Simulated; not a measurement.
Reaction (formal exchange of groups at the Si–O bond): `CC[SiH](O)[SiH3]` + `C=S` → `CC[SiH2][SiH3]` + `OC=S`

Gas-phase electronic energies from the program, PBE0-D4/def2-TZVP geometries. CBS: MP2 limit from def2 TZ/QZ plus the TZ coupled-cluster correction, frozen cores. This one scheme is used for every species. Each species was taken in one conformer, which may not be the lowest.

```csv
level,ΔE (kJ/mol)
SCS-MP2/def2-TZVPP,109.1
CCSD/CBS(def2),112.8
```

(1) What does CCSD(T)/CBS give? (An estimate is asked.)

Largest T1 diagnostic among the species: 0.018.

Results:

(1) Computed: +108.7 kJ/mol. The listed levels differ from it by 0.4, 4.1 kJ/mol.

From PBE to PBE0 (25 % exact exchange), in def2-TZVPP and without D4, ΔE moves by +10.2 kJ/mol. In def2-TZVPP, CCSD(T) changes the Hartree–Fock value by −7.6 kJ/mol (the triples alone add −4.1 kJ/mol) and MP2 changes it by −6.8 kJ/mol.

CCSD(T)/CBS has its own doubt, a few kJ/mol and more with outer-core shells, so smaller differences from it don't rank the levels.

Wall-clock times of runs on species here: PBE0-D4/def2-TZVP vibrational analysis (3 runs), 12 s to 3.1 min each. They ran on 2 to 4 threads of Arm Neoverse V1 or Intel Xeon Platinum 8259CL. Shared hosts; development build.
